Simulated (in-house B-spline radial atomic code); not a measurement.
Ionising No³⁺ with different functionals

Computed with a radial B-spline atomic code at the basis-set limit: four-component Dirac-Coulomb Hamiltonian, Fermi nucleus of rms radius 5.89892 fm, spin-restricted, spherical fractional occupations for the functionals. The ionisation energy is the difference of two self-consistent energies, [Rn] 5f13 → [Rn] 5f12, without Breit or QED terms; ε is the level of the shell that loses the electron (mean over j). The electron is taken from both j subshells in proportion to 2j + 1, so the result is a j average, not the step between ground levels.

Hybrids are left out here: with spherical fractional occupations of an open shell their exact exchange keeps a self-interaction that integer-occupation calculations don't have.

```json
{"method": "LDA VWN5", "rung": "LDA", "ΔSCF (eV)": "45.07", "-ε(5f) (eV)": "36.59"}
{"method": "relativistic LDA", "rung": "LDA", "ΔSCF (eV)": "45.26", "-ε(5f) (eV)": "36.78"}
{"method": "LDA PW92", "rung": "LDA", "ΔSCF (eV)": "45.06", "-ε(5f) (eV)": "36.59"}
{"method": "LDA exchange-only", "rung": "LDA", "ΔSCF (eV)": "43.25", "-ε(5f) (eV)": "34.83"}
{"method": "PBE", "rung": "GGA", "ΔSCF (eV)": "44.79", "-ε(5f) (eV)": "36.31"}
{"method": "PBEsol", "rung": "GGA", "ΔSCF (eV)": "44.82", "-ε(5f) (eV)": "36.34"}
{"method": "BLYP", "rung": "GGA", "ΔSCF (eV)": "44.56", "-ε(5f) (eV)": "36.10"}
{"method": "RPBE", "rung": "GGA", "ΔSCF (eV)": "44.72", "-ε(5f) (eV)": "36.24"}
{"method": "PW91", "rung": "GGA", "ΔSCF (eV)": "44.86", "-ε(5f) (eV)": "36.39"}
{"method": "BP86", "rung": "GGA", "ΔSCF (eV)": "44.87", "-ε(5f) (eV)": "36.39"}
{"method": "AM05", "rung": "GGA", "ΔSCF (eV)": "44.83", "-ε(5f) (eV)": "36.35"}
{"method": "OLYP", "rung": "GGA", "ΔSCF (eV)": "45.16", "-ε(5f) (eV)": "36.63"}
```

(1) How do they compare with the NIST value?

## Answers

(1) NIST lists 41.5 eV ± 0.4 (semi-empirical, ground level to ground level). Errors run from +1.75 to +3.76 eV. The correlated functionals all miss on the same side by more than they spread, so the cause is common to them (Breit-QED terms, spin polarisation, the choice among j levels, multiplet and fine-structure energies, or a listed next ion that isn't the cheapest removal here) and closeness doesn't rank the functionals.

Time and hardware: 12 timed runs behind this took 4.2 to 4.8 s of wall time each (median 4.4 s), on one thread (processor not recorded).
